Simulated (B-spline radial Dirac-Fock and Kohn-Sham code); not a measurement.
## Form factor and incoherent scattering function of Mt³²⁺

System: the Mt³²⁺ ion in the configuration [Xe] 4f14 5d9 (predicted ground configuration).

These are calculated numbers from a radial finite-basis atomic code; the model is configuration-average Dirac-Fock orbitals. f₀ is the Fourier transform of the spherical electron density, S the Waller-Hartree incoherent function, and s = sin θ/λ. The electron scattering factor follows from the Mott-Bethe formula f_e = 0.023934 Å⁻¹·(Z − f₀)/s².

```tsv
s (Å⁻¹)	f₀	S	f_e (Å)
0	77.000	0.000	–
0.05	76.846	0.125	307.829
0.1	76.388	0.493	78.054
0.15	75.635	1.089	35.491
0.2	74.605	1.887	20.580
0.25	73.320	2.856	13.663
0.3	71.807	3.961	9.891
0.35	70.095	5.167	7.601
0.4	68.220	6.441	6.100
0.45	66.214	7.754	5.057
0.5	64.113	9.083	4.297
0.6	59.757	11.727	3.274
0.7	55.392	14.302	2.618
0.8	51.209	16.794	2.161
0.9	47.332	19.211	1.822
1	43.828	21.557	1.560
1.1	40.711	23.823	1.351
1.2	37.957	25.991	1.181
1.4	33.350	29.956	0.924
1.6	29.601	33.383	0.742
1.8	26.402	36.333	0.610
2	23.606	38.933	0.511
2.5	18.231	44.543	0.348
3	14.988	49.381	0.250
3.5	13.079	53.543	0.187
4	11.666	56.950	0.146
5	9.099	61.756	0.096
6	7.037	64.939	0.068
```

f₀ starts at the number of electrons, 77, and has fallen to half at s ≈ 1.18 Å⁻¹. The sum of ⟨r²⟩ over the electrons is 8.369 bohr². For an ion f_e diverges as s goes to zero, because of the net charge.
